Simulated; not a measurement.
All-electron atom: Ir35+ in [Kr] 4d6. Method: scalar-relativistic Kohn-Sham, r2SCAN, spin-polarised, spherical densities, finite nucleus; open shells are filled with parallel spins first (spin-orbit coupling, left out, can overturn this in heavy ions); meta-GGA in the generalised Kohn-Sham scheme; Fermi nuclear charge, rms radius 5.4032 fm; computed with a radial shooting solver on a logarithmic mesh with Libxc functionals.

Normalised radial functions P(r) = r R(r), r in bohr:

```
   r/bohr * 4d down (the largest magnitude, 1.73, reaches the edge; | marks zero)
 0.001237                             *
 0.001598                             *
 0.002064                             *
 0.002688                             *
 0.003472                             *
 0.004485                             *
 0.005793                             *
 0.007483                             *
 0.009666                             *
  0.01249                             *
  0.01613                             |*
  0.02083                             |*
  0.02691                             | *
  0.03477                             |   *
  0.04527                             |      *
  0.05848                             |         *
  0.07554                             |             *
  0.09758                             |                *
    0.126                             |                *
   0.1628                             |         *
   0.2103                           * |
   0.2717            *                |
   0.3509  *                          |
   0.4533   *                         |
   0.5903             *               |
   0.7625                      *      |
    0.985                           * |
    1.272                             *
    1.644                             *
    2.123                             *
```

4d down: eigenvalue -1525.8 eV, 1 radial node at r = 0.202 bohr, <r> = 0.408 bohr, 90 % of the charge inside 0.594 bohr.

The calculation behind this took 0.16 s of wall time on one thread (processor not recorded).
